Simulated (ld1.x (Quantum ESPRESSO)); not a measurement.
## Cf: TM semilocal pseudisation with PBEsol, scalar-relativistic reference atom.

Input for ld1.x (Quantum ESPRESSO) 7.5:

```
&input
   title='Cf', zed=98., rel=1, dft='PBESOL', iswitch=3,
   config='[Rn] 5f10 6d0 7s2 7p0',
   nld=4, rlderiv=2.95, eminld=-6.0, emaxld=5.0, deld=0.02
 /
 &inputp
   pseudotype=1, tm=.true., lloc=3,
   nlcc=.true., rcore=1.30,
   file_pseudopw='Cf.pp', file_wfcaegen='ae.wfc', file_wfcncgen='nc.wfc'
 /
4
6S  1  0   2.00   0.00  1.55  1.55  0.0
6P  2  1   6.00   0.00  2.70  2.70  0.0
6D  3  2   0.00   0.00  2.60  2.60  0.0
5F  4  3  10.00   0.00  1.45  1.45  0.0
 &test
   configts(1)='5f10 6s2 6p6 6d0 7s2 7p0'
 /
```

Command:

```bash
ld1.x < Cf.in > Cf.out
```

The program printed (shortened: banner, matrices, multipoles, cross overlaps and the repeated all-electron block are left out):

```
Program LD1 v.7.5
     --------------------------- All-electron run ----------------------------

     Cf
     scalar relativistic calculation

     atomic number is 98.00
     dft =PBESOL   lsd =0 sic =0 latt =0  beta=0.20 tr2=1.0E-14
     Exchange-correlation= PBESOL
                           (   1   4  10   8   0   0   0)
     mesh =1297 r(mesh) = 100.99111 a.u. xmin = -7.00 dx = 0.01250
     1 Ry =  13.60569312 eV, c = 137.03599908

     n l     nl                  e(Ry)          e(Ha)          e(eV)
     1 0     1S 1( 2.00)     -9980.6226     -4990.3113   -135793.2878
     2 0     2S 1( 2.00)     -1912.6744      -956.3372    -26023.2616
     2 1     2P 1( 6.00)     -1548.1082      -774.0541    -21063.0846
     3 0     3S 1( 2.00)      -492.4486      -246.2243     -6700.1051
     3 1     3P 1( 6.00)      -392.8576      -196.4288     -5345.0999
     4 0     4S 1( 2.00)      -129.9207       -64.9603     -1767.6610
     4 1     4P 1( 6.00)       -97.5172       -48.7586     -1326.7889
     3 2     3D 1(10.00)      -315.4404      -157.7202     -4291.7856
     5 0     5S 1( 2.00)       -29.5832       -14.7916      -402.4999
     5 1     5P 1( 6.00)       -19.2651        -9.6325      -262.1147
     4 2     4D 1(10.00)       -68.0516       -34.0258      -925.8896
     6 0     6S 1( 2.00)        -4.1438        -2.0719       -56.3789
     5 2     5D 1(10.00)        -9.2893        -4.6447      -126.3875
     4 3     4F 1(14.00)       -37.8651       -18.9325      -515.1805
     6 1     6P 1( 6.00)        -1.7782        -0.8891       -24.1933
     5 3     5F 1(10.00)        -0.3007        -0.1503        -4.0906
     6 2     6D 1( 0.00)        -0.0573        -0.0287        -0.7797
     7 0     7S 1( 2.00)        -0.2942        -0.1471        -4.0022
     7 1     7P 1( 0.00)        -0.0616        -0.0308        -0.8382

     final scf error:  4.6E-15 reached in  33 iterations

     Etot =  -65876.017129 Ry,  -32938.008565 Ha, -896288.873223 eV

     Ekin =   80009.381617 Ry,   40004.690809 Ha, 1088583.093246 eV
     Encl = -169130.685421 Ry,  -84565.342710 Ha,-2301140.203516 eV
     Eh   =   24290.566550 Ry,   12145.283275 Ha,  330489.994263 eV
     Exc  =   -1045.279876 Ry,    -522.639938 Ha,  -14221.757215 eV

     normalization and overlap integrals

     s(1S/1S) =  1.000000  <r> =   0.0124  <r2> =    0.0002  r(max) =   0.0072
     s(2S/2S) =  1.000000  <r> =   0.0519  <r2> =    0.0032  r(max) =   0.0435
     s(2P/2P) =  1.000000  <r> =   0.0494  <r2> =    0.0030  r(max) =   0.0379
     s(3S/3S) =  1.000000  <r> =   0.1342  <r2> =    0.0206  r(max) =   0.1243
     s(3P/3P) =  1.000000  <r> =   0.1401  <r2> =    0.0228  r(max) =   0.1291
     s(4S/4S) =  1.000000  <r> =   0.2887  <r2> =    0.0940  r(max) =   0.2767
     s(4P/4P) =  1.000000  <r> =   0.3141  <r2> =    0.1120  r(max) =   0.2982
     s(3D/3D) =  1.000000  <r> =   0.1278  <r2> =    0.0191  r(max) =   0.1057
     s(5S/5S) =  1.000000  <r> =   0.5886  <r2> =    0.3872  r(max) =   0.5641
     s(5P/5P) =  1.000000  <r> =   0.6670  <r2> =    0.4993  r(max) =   0.6313
     s(4D/4D) =  1.000000  <r> =   0.3248  <r2> =    0.1212  r(max) =   0.3020
     s(6S/6S) =  1.000000  <r> =   1.3007  <r2> =    1.8927  r(max) =   1.1794
     s(5D/5D) =  1.000000  <r> =   0.7732  <r2> =    0.6790  r(max) =   0.7065
     s(4F/4F) =  1.000000  <r> =   0.3157  <r2> =    0.1159  r(max) =   0.2567
     s(6P/6P) =  1.000000  <r> =   1.6598  <r2> =    3.1172  r(max) =   1.4406
     s(5F/5F) =  1.000000  <r> =   1.2035  <r2> =    1.8403  r(max) =   0.8737
     s(6D/6D) =  1.000000  <r> =   3.9164  <r2> =   19.7726  r(max) =   2.4050
     s(7S/7S) =  1.000000  <r> =   3.9159  <r2> =   17.4643  r(max) =   3.2872
     s(7P/7P) =  1.000000  <r> =   6.3410  <r2> =   46.8615  r(max) =   5.0281

     ------------------------ End of All-electron run ------------------------

     --------------------- Generating NC pseudopotential ---------------------

      Generating local pot.: lloc=3, matching radius rcloc =   1.4500

      Computing core charge for nlcc:

       r > 1.30 : true rho core
       r < 1.30 : rho core = a sin(br)/r    a=   5.75  b=   2.15

      Integrated core pseudo-charge :   6.07

      Wfc   6S  rcut= 1.553  Using Troullier-Martins method

      Wfc   6P  rcut= 2.691  Using Troullier-Martins method

      Wfc   6D  rcut= 2.625  Using Troullier-Martins method

     ------------------- End of pseudopotential generation -------------------

     Computing logarithmic derivative in   2.95590

       Warning: n=3, l=1 expected 1 nodes, found 0
       Setting wfc to zero for this iteration
       (This warning will only be printed once per wavefunction)

     Computing logarithmic derivative in   2.95590
     Computing the partial wave expansion
     R is outside the sphere for l=    0 j= 0.00
     R is outside the sphere for l=    1 j= 0.00
     R is outside the sphere for l=    2 j= 0.00
       no projector for channel:   3

     ---------------------- Testing the pseudopotential ----------------------

     Cf
     scalar relativistic calculation

     atomic number is 98.00   valence charge is 20.00
     dft =PBESOL   lsd =0 sic =0 latt =0  beta=0.20 tr2=1.0E-14
     mesh =1297 r(mesh) = 100.99111 xmin = -7.00 dx = 0.01250

     n l     nl             e AE (Ry)        e PS (Ry)    De AE-PS (Ry)
     4 3     5F   1(10.00)       -0.30065       -0.30064       -0.00001
     1 0     6S   1( 2.00)       -4.14377       -4.14379        0.00002
     2 1     6P   1( 6.00)       -1.77818       -1.77818       -0.00000
     3 2     6D   1( 0.00)       -0.05731       -0.05731        0.00000
     2 0     7S   1( 2.00)       -0.29415       -0.30324        0.00909  !
     3 1     7P   1( 0.00)       -0.06161       -0.06161        0.00000

     eps = 6.5E-16  iter = 24

     Etot =  -65876.017129 Ry,  -32938.008565 Ha, -896288.873223 eV
     Etotps =  -260.363771 Ry,    -130.181885 Ha,   -3542.429566 eV

     Ekin =     178.224572 Ry,      89.112286 Ha,    2424.868840 eV
     Encl =    -671.670028 Ry,    -335.835014 Ha,   -9138.536276 eV
     Ehrt =     237.920349 Ry,     118.960174 Ha,    3237.071253 eV
     Ecxc =     -35.155111 Ry,     -17.577556 Ha,    -478.309653 eV
     (Ecc =      -5.644542 Ry,      -2.822271 Ha,     -76.797900 eV)
     Epseu=      30.316447 Ry,      15.158223 Ha,     412.476270 eV

     ---------------------- End of pseudopotential test ----------------------
```

ld1.x takes every shell without a wave as core, so the model core holds the 7s electrons as well and exchange and correlation see them twice. This cancels in the reference configuration, but the file is broken for other ones, and its errors say nothing about a proper core correction.

Generation and configuration tests took about 2 s on one core of a shared server CPU.

Transferability test of the new file with ld1.x, input:

```
&input
   title='Cf', zed=98., rel=1, dft='PBESOL', iswitch=2,
   config='[Rn] 5f10 6d0 7s2 7p0'
 /
 &test
   file_pseudo='Cf.pp', nconf=8,
   configts(1)='5f10 6s2 6p6 6d0 7s2 7p0',
   configts(2)='5f10 6s2 6p6 6d0 7s1 7p0',
   configts(3)='5f10 6s2 6p6 6d0 7s0 7p0',
   configts(4)='5f9 6s2 6p6 6d0 7s0 7p0',
   configts(5)='5f10 6s2 6p6 6d1 7s0 7p0',
   configts(6)='5f8 6s2 6p6 6d0 7s0 7p0',
   configts(7)='5f10 6s2 6p5 6d0 7s2 7p0',
   configts(8)='5f10 6s2 6p6 6d0 7s0 7p1'
 /
```

```bash
ld1.x < Cf.test.in > Cf.test.out
```

Pseudopotential blocks of its output, shortened (energy terms left out; the distinct warnings before each block abridged to one line each):

```
     Warning: n=3, l=1 expected 1 nodes, found 0
     ---------------------- Testing the pseudopotential ----------------------

     n l     nl             e AE (Ry)        e PS (Ry)    De AE-PS (Ry)
     4 3     5F   1(10.00)       -0.30065       -0.30065       -0.00001
     1 0     6S   1( 2.00)       -4.14377       -4.14379        0.00002
     2 1     6P   1( 6.00)       -1.77818       -1.77818        0.00000
     3 2     6D   1( 0.00)       -0.05731       -0.05731        0.00000
     2 0     7S   1( 2.00)       -0.29415       -0.30324        0.00909  !
     3 1     7P   1( 0.00)       -0.06161       -0.06161        0.00000

     eps = 5.9E-15  iter = 15

     Etot =  -65876.017129 Ry,  -32938.008565 Ha, -896288.873223 eV
     Etotps =  -260.363773 Ry,    -130.181887 Ha,   -3542.429602 eV

     ---------------------- End of pseudopotential test ----------------------

          ---------------------- Testing the pseudopotential ----------------------

     n l     nl             e AE (Ry)        e PS (Ry)    De AE-PS (Ry)
     4 3     5F   1(10.00)       -0.78821       -0.80485        0.01664  !
     1 0     6S   1( 2.00)       -4.63508       -4.65112        0.01604  !
     2 1     6P   1( 6.00)       -2.26872       -2.28351        0.01479  !
     3 2     6D   1( 0.00)       -0.47471       -0.49647        0.02176  !
     2 0     7S   1( 1.00)       -0.68685       -0.72573        0.03888  !
     3 1     7P   1( 0.00)       -0.37098       -0.37098        0.00000

     eps = 6.9E-15  iter = 24

     Etot =  -65875.530921 Ry,  -32937.765461 Ha, -896282.258032 eV
     Etotps =  -259.854143 Ry,    -129.927072 Ha,   -3535.495732 eV
     dEtot_ae =       0.486208 Ry
     dEtot_ps =       0.509630 Ry,   Delta E=      -0.023422 Ry

     ---------------------- End of pseudopotential test ----------------------

          ---------------------- Testing the pseudopotential ----------------------

     n l     nl             e AE (Ry)        e PS (Ry)    De AE-PS (Ry)
     4 3     5F   1(10.00)       -1.34888       -1.38038        0.03151  !
     1 0     6S   1( 2.00)       -5.20133       -5.23071        0.02938  !
     2 1     6P   1( 6.00)       -2.83052       -2.85804        0.02752  !
     3 2     6D   1( 0.00)       -0.95983       -1.00408        0.04425  !
     2 0     7S   1( 0.00)       -1.11939       -1.19471        0.07531  !
     3 1     7P   1( 0.00)       -0.71830       -0.71830        0.00000

     eps = 1.4E-15  iter = 15

     Etot =  -65874.631179 Ry,  -32937.315590 Ha, -896270.016412 eV
     Etotps =  -258.896916 Ry,    -129.448458 Ha,   -3522.471993 eV
     dEtot_ae =       1.385950 Ry
     dEtot_ps =       1.466857 Ry,   Delta E=      -0.080907 Ry

     ---------------------- End of pseudopotential test ----------------------

          ---------------------- Testing the pseudopotential ----------------------

     n l     nl             e AE (Ry)        e PS (Ry)    De AE-PS (Ry)
     4 3     5F   1( 9.00)       -2.41699       -2.43488        0.01789  !
     1 0     6S   1( 2.00)       -6.23940       -6.25742        0.01802  !
     2 1     6P   1( 6.00)       -3.78438       -3.81188        0.02751  !
     3 2     6D   1( 0.00)       -1.71399       -1.75158        0.03759  !
     2 0     7S   1( 0.00)       -1.74730       -1.83542        0.08812  !
     3 1     7P   1( 0.00)       -1.22872       -0.36861       -0.86010  !

     eps = 9.6E-15  iter = 15

     Etot =  -65872.755576 Ry,  -32936.377788 Ha, -896244.497532 eV
     Etotps =  -256.999328 Ry,    -128.499664 Ha,   -3496.653996 eV
     dEtot_ae =       3.261553 Ry
     dEtot_ps =       3.364445 Ry,   Delta E=      -0.102892 Ry

     ---------------------- End of pseudopotential test ----------------------

          ---------------------- Testing the pseudopotential ----------------------

     n l     nl             e AE (Ry)        e PS (Ry)    De AE-PS (Ry)
     4 3     5F   1(10.00)       -0.71520       -0.74594        0.03073  !
     1 0     6S   1( 2.00)       -4.55769       -4.58599        0.02830  !
     2 1     6P   1( 6.00)       -2.19690       -2.22280        0.02590  !
     3 2     6D   1( 1.00)       -0.42839       -0.46110        0.03271  !
     2 0     7S   1( 0.00)       -0.64877       -0.69944        0.05067  !
     3 1     7P   1( 0.00)       -0.34844       -0.34844        0.00000

     eps = 9.2E-15  iter = 15

     Etot =  -65875.314761 Ry,  -32937.657380 Ha, -896279.317015 eV
     Etotps =  -259.620103 Ry,    -129.810051 Ha,   -3532.311449 eV
     dEtot_ae =       0.702368 Ry
     dEtot_ps =       0.743671 Ry,   Delta E=      -0.041302 Ry

     ---------------------- End of pseudopotential test ----------------------

          ---------------------- Testing the pseudopotential ----------------------

     n l     nl             e AE (Ry)        e PS (Ry)    De AE-PS (Ry)
     4 3     5F   1( 8.00)       -3.59879       -3.59538       -0.00341
     1 0     6S   1( 2.00)       -7.36882       -7.37054        0.00172
     2 1     6P   1( 6.00)       -4.81757       -4.84590        0.02833  !
     3 2     6D   1( 0.00)       -2.55738       -2.58454        0.02716  !
     2 0     7S   1( 0.00)       -2.44008       -2.54117        0.10109  !
     3 1     7P   1( 0.00)       -1.81109       -1.12522       -0.68588  !

     eps = 5.2E-15  iter = 15

     Etot =  -65869.752548 Ry,  -32934.876274 Ha, -896203.639256 eV
     Etotps =  -253.992018 Ry,    -126.996009 Ha,   -3455.737452 eV
     dEtot_ae =       6.264581 Ry
     dEtot_ps =       6.371755 Ry,   Delta E=      -0.107174 Ry

     ---------------------- End of pseudopotential test ----------------------

          ---------------------- Testing the pseudopotential ----------------------

     n l     nl             e AE (Ry)        e PS (Ry)    De AE-PS (Ry)
     4 3     5F   1(10.00)       -1.08452       -1.08936        0.00483
     1 0     6S   1( 2.00)       -4.93564       -4.94021        0.00458
     2 1     6P   1( 5.00)       -2.53022       -2.53558        0.00536  !
     3 2     6D   1( 0.00)       -0.62552       -0.63126        0.00574  !
     2 0     7S   1( 2.00)       -0.79481       -0.81704        0.02223  !
     3 1     7P   1( 0.00)       -0.43105       -0.43105        0.00000

     eps = 9.1E-16  iter = 23

     Etot =  -65873.876305 Ry,  -32936.938152 Ha, -896259.745828 eV
     Etotps =  -258.215843 Ry,    -129.107922 Ha,   -3513.205520 eV
     dEtot_ae =       2.140824 Ry
     dEtot_ps =       2.147930 Ry,   Delta E=      -0.007106 Ry

     ---------------------- End of pseudopotential test ----------------------

          BEWARE! Errors in PS-KS equations
     ---------------------- Testing the pseudopotential ----------------------

     n l     nl             e AE (Ry)        e PS (Ry)    De AE-PS (Ry)
     4 3     5F   1(10.00)       -0.91268       -1.38038        0.46770  !
     1 0     6S   1( 2.00)       -4.76325       -5.23071        0.46747  !
     2 1     6P   1( 6.00)       -2.39425       -2.85804        0.46380  !
     3 2     6D   1( 0.00)       -0.56502       -0.43689       -0.12813  !
     2 0     7S   1( 0.00)       -0.75944       -0.52099       -0.23845  !
     3 1     7P   1( 1.00)       -0.44019       -0.44019        0.00000

     eps = 9.0E-15  iter = 16

     Etot =  -65875.213662 Ry,  -32937.606831 Ha, -896277.941492 eV
     Etotps =  -259.337109 Ry,    -129.668555 Ha,   -3528.461122 eV
     dEtot_ae =       0.803467 Ry
     dEtot_ps =       1.026664 Ry,   Delta E=      -0.223197 Ry

     ---------------------- End of pseudopotential test ----------------------
```
